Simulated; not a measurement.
Reactions of C2H6OSi, SMILES `O=CC[SiH3]`.

Gas-phase electronic energies from the program, PBE0-D4/def2-TZVP geometries. CCSD(T)/CBS adds triple-zeta CCSD(T) − MP2 to the extrapolated MP2 energy (def2 sets, frozen cores). This one scheme is used for every species. DFT in def2-TZVPP. B3LYP here is the variant with VWN-RPA as its local correlation; programs differ in this. For As, Ge outer-core shells are correlated without core-valence functions, which leaves a few kJ/mol of doubt a bond. Scalar relativity is left out up to krypton. Each species was taken in one conformer, which may not be the lowest.

```json
{"reaction": "`O=CC[SiH3]` + `[OH][Ge][OH]` → `[OH][Ge][O][SiH3]` + `CC=O`", "CCSD(T)/CBS(def2) (kcal/mol)": "-26.9"}
{"reaction": "`O=CC[SiH3]` + H₂O → `O=CCO` + SiH₄", "CCSD(T)/CBS(def2) (kcal/mol)": "?"}
{"reaction": "`O=CC[SiH3]` + `CO[AsH2]` → `CO[AsH][SiH3]` + `CC=O`", "CCSD(T)/CBS(def2) (kcal/mol)": "-5.2"}
{"reaction": "`O=CC[SiH3]` + `CC(C)(C)O` → `CC(C)(C)OC=O` + `C[SiH3]`", "CCSD(T)/CBS(def2) (kcal/mol)": "-12.6"}
{"reaction": "`O=CC[SiH3]` + `[NH2][AlH][OH]` → `[NH2][Al]([OH])[CH2][SiH3]` + `C=O`", "CCSD(T)/CBS(def2) (kcal/mol)": "-6.0"}
{"reaction": "`O=CC[SiH3]` + `BO[SiH2]S` → `BO[SiH2]S[SiH3]` + `CC=O`", "CCSD(T)/CBS(def2) (kcal/mol)": "-16.5"}
{"reaction": "`O=CC[SiH3]` + `N=CS` → `[SiH3]/N=C\\S` + `CC=O`", "CCSD(T)/CBS(def2) (kcal/mol)": "?"}
{"reaction": "`O=CC[SiH3]` + `[OH][Al]([SH])[Cl]` → `[SiH3][O][Al]([SH])[Cl]` + `CC=O`", "CCSD(T)/CBS(def2) (kcal/mol)": "-27.0"}
{"reaction": "`O=CC[SiH3]` + `BSC(O)O` → `O=CC[SiH2]O` + `BSCO`", "CCSD(T)/CBS(def2) (kcal/mol)": "-37.5"}
{"reaction": "`O=CC[SiH3]` + `[CH3][Al]([OH])[SiH3]` → `[CH3][Al]([SiH3])[SiH3]` + `O=CCO`", "CCSD(T)/CBS(def2) (kcal/mol)": "?"}
```

(1) Fill in the missing values. (Best estimate.)

Largest T1 diagnostic: 0.015, for `C=O`.

## Answers

(1) The program gave: `O=CC[SiH3]` + H₂O → `O=CCO` + SiH₄: +19.1 kcal/mol; `O=CC[SiH3]` + `N=CS` → `[SiH3]/N=C\S` + `CC=O`: -10.3 kcal/mol; `O=CC[SiH3]` + `[CH3][Al]([OH])[SiH3]` → `[CH3][Al]([SiH3])[SiH3]` + `O=CCO`: +51.9 kcal/mol.

Wall-clock times of runs on species here (3 to 17 atoms): PBE0-D4/def2-TZVPP single point (26 runs), 0.2 to 8 s each on 2 to 4 threads, plus one NVIDIA H100 GPU for 2 of the runs; PBE0-D4/def2-TZVP vibrational analysis (20 runs), 0.8 s to 13 min each on 2 to 4 threads, plus one NVIDIA H100 GPU for one of the runs. They ran on various AMD EPYC, Arm Neoverse and Intel Xeon processors (where recorded). Some hosts and some GPUs were shared, so the times are rough. The program was a development build.
